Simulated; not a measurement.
Results of a calculation; reference values are marked as such.
Species: the plutonium ion Pu2+. Configuration: [Rn] 5f5.75 7p0.25 (fractional occupations, a model configuration). Level of theory: scalar-relativistic Kohn-Sham, PBE, spin-unpolarised, spherical densities, finite nucleus; Fermi nuclear charge, rms radius 5.8948 fm (a radial shooting solver on a logarithmic mesh with Libxc functionals).

Normalised radial functions P(r) = r R(r), r in bohr:

r	5s	5d	5f
0.001022	0.1621	0.0000	0.0000
0.001408	0.1954	0.0001	0.0000
0.001954	0.2319	0.0002	0.0000
0.002691	0.2661	0.0004	0.0000
0.003706	0.2927	0.0009	0.0000
0.005145	0.3010	0.0022	0.0000
0.007085	0.2752	0.0050	0.0000
0.009835	0.1953	0.0115	0.0001
0.01354	0.0517	0.0254	0.0004
0.0188	-0.1547	0.0548	0.0013
0.02589	-0.3591	0.1100	0.0038
0.03566	-0.4500	0.2041	0.0109
0.0495	-0.2789	0.3410	0.0294
0.06817	0.1665	0.4714	0.0711
0.09463	0.5985	0.4824	0.1548
0.1303	0.4579	0.2245	0.2818
0.1795	-0.3431	-0.2905	0.4139
0.2491	-0.9035	-0.7005	0.4437
0.3431	-0.2022	-0.4584	0.2455
0.4763	1.1313	0.4358	-0.1926
0.6559	1.4983	1.1814	-0.6566
0.9032	0.8495	1.1716	-0.9003
1.254	0.2238	0.6413	-0.8427
1.727	0.0272	0.2083	-0.6130
2.397	0.0011	0.0351	-0.3538
3.301	0.0000	0.0029	-0.1644
4.582	0.0000	0.0001	-0.0549
6.311	0.0000	0.0000	-0.0119
8.69	0.0000	0.0000	-0.0013
12.06	0.0000	0.0000	0.0000

5s: eigenvalue -351.72 eV, 4 radial nodes at r = 0.0148, 0.0614, 0.159, 0.360 bohr, <r> = 0.640 bohr, 90 % of the charge inside 0.902 bohr. 5d: eigenvalue -121.02 eV, 2 radial nodes at r = 0.152, 0.412 bohr, <r> = 0.843 bohr, 90 % of the charge inside 1.23 bohr. 5f: eigenvalue -16.747 eV, 1 radial node at r = 0.418 bohr, <r> = 1.36 bohr, 90 % of the charge inside 2.22 bohr.

The calculation behind this took 0.17 s of wall time on one thread of Arm Neoverse V2. The host was shared with other jobs.
